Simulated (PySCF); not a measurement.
silylmethoxysilane (CH₈OSi₂), SMILES C(O[SiH3])[SiH3].

Coordinates come from a B3LYP-D3(BJ)/def2-SVP optimisation. Other conformers were not sampled.

Two levels are set side by side: PBE/def2-TZVP (PySCF) and M06-2X/def2-TZVP (PySCF). Same geometry, gas phase. Differences are taken from unrounded values.

| quantity | PBE |
|---|---|
| orbital gap (eV) | 5.42 |
| highest occupied level (eV) | -6.28 |
| lowest empty level (eV) | -0.85 |
| dipole moment (D) | 0.90 |
| mean polarisability (bohr³) | 72.5 |

Q: These are the PBE values. What does M06-2X give? (The exact figures need the calculation; the answer reports its results.)

A: 
```csv
quantity,M06-2X,PBE minus M06-2X
orbital gap (eV),9.77,-4.35
highest occupied level (eV),-8.98,2.70
lowest empty level (eV),0.79,-1.64
dipole moment (D),0.97,-0.07
mean polarisability (bohr³),68.3,4.3
```

Without exact exchange PBE keeps part of each electron's self-repulsion, which lifts occupied levels and narrows the gap. Loosely held outer electrons make PBE densities more polarisable. Differences between two approximate levels are no errors against the true value.

Rough cost on one machine, each run with all the roots and properties that it gave: M06-2X against PBE about 3 times.
